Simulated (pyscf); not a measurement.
Structures and frequencies: ωB97X-D3(BJ)/def2-SVP in PySCF.

Problem. How much does it cost (ΔH, 298 K, ωB97M-D3(BJ)/def2-TZVP) to split `[F][Hf]([F])([F])[Br]` at its Br–Hf bond into [F–Hf(F)–F]• + Br•?

Solution. Br–Hf to [F–Hf(F)–F]• + Br•: 439.1 kJ/mol. The 7 functionals that were run give +426.4 (M06-2X) to +484.1 kJ/mol (ωB97X-D3(BJ)/def2-TZVP). The radicals are drawn with the spin at the cut bond; how far it spreads was not checked. Left out: the spin-orbit lowering of Br, which is large for Br, Se, Te and I. Open-shell species with a d-block atom are single-reference here; other states, and whether the spin sits on metal or ligand, were not checked. Elements up to Kr have no core potential and no relativistic terms here. Elements past Kr carry the def2 core potentials, without spin-orbit coupling.
